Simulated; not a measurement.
**Relaxing a trial structure of C3H7AlOS**

The starting geometry of this gas-phase singlet was optimised with GFN2-xTB.

```yaml
atoms:
  - { symbol: C, position_ang: [-0.2745, -1.7938, -0.3849] }
  - { symbol: C, position_ang: [-0.3195, -1.9723, -1.6923] }
  - { symbol: C, position_ang: [-1.2035, 2.3205, 1.0536] }
  - { symbol: Al, position_ang: [0.1985, 0.9179, 0.7993] }
  - { symbol: O, position_ang: [-0.1120, -0.5925, 0.2031] }
  - { symbol: S, position_ang: [-1.2892, 1.4017, 2.7021] }
  - { symbol: H, position_ang: [-0.3683, -2.6185, 0.3145] }
  - { symbol: H, position_ang: [-0.2224, -1.1418, -2.3703] }
  - { symbol: H, position_ang: [-0.4526, -2.9508, -2.1132] }
  - { symbol: H, position_ang: [1.6162, 1.2611, 1.2078] }
  - { symbol: H, position_ang: [-0.7827, 3.2896, 1.3364] }
  - { symbol: H, position_ang: [-2.2310, 2.4923, 0.7296] }
  - { symbol: H, position_ang: [-2.0041, 0.3695, 2.2450] }
```

Q: Predict what becomes of its bonds when it is optimised with B3LYP/def2-SVP.

A: It keeps its bonds.

The energy falls by 0.28 eV over 43 steps:

| step | E − E(last) (eV) |
| --- | --- |
| 1 | 0.280 |
| 6 | 0.056 |
| 10 | 0.044 |
| 15 | 0.037 |
| 20 | 0.034 |
| 24 | 0.024 |
| 29 | 0.008 |
| 34 | 0.002 |
| 38 | 0.000 |
| 43 | 0.000 |

Final geometry (Å):

```
atom    x (Å)    y (Å)    z (Å)
   C   0.0913  -1.4909  -0.6449
   C  -0.5867  -2.1753  -1.5734
   C  -1.0258   2.3591   1.2532
  Al   0.2336   0.9073   0.9581
   O  -0.2673  -0.2734  -0.1955
   S  -1.8311   1.2936   2.5889
   H   1.0056  -1.9121  -0.1980
   H  -1.4932  -1.7682  -2.0281
   H  -0.2338  -3.1578  -1.8908
   H   1.6248   0.7812   1.6869
   H  -0.6399   3.2351   1.7947
   H  -1.7814   2.6854   0.5271
   H  -2.5411   0.4989   1.7525
```

The end wasn't checked by frequencies. Run with an electronic-structure code, 2.5 min on 2 threads of Arm Neoverse V1 (shared host).
